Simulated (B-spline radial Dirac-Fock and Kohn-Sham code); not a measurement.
## M4 emission of Md²⁺

System: mendelevium as Md²⁺ in the configuration [Rn] 5f13, inside a Watson sphere of charge -2 and radius 3 Å (a model of the Madelung potential; inside it an electron's potential energy is raised by 9.6 eV).

Method: independent-particle rates on relativistic LDA orbitals of the hole state (multipoles up to L = 3, Coulomb Auger matrix elements, transition energies from Dirac-Fock). Computed with a radial atomic solver.

```csv
line,multipole,energy (eV),width (meV),share (%)
Mζ2,E1,3065.4,13.4,3.91
M4-N3,E1,3463.0,1.01,0.296
Mβ,E1,–,293,85.5
M4-O2,E1,4502.2,3.31,0.966
M4-O3,E1,4604.0,0.253,0.0739
M4-P2,E1,4853.2,0.552,0.161
M4-O6,E1,4885.8,31.1,9.08
```

The listed lines hold 100.0 % of the radiative rate. A dash stands for an energy that rests on an unreliable hole state. The radiative width is 0.342 eV in the length form and 0.345 eV in the velocity form; the two differ because the transition energies are not eigenvalue differences of the potential that gave the orbitals.
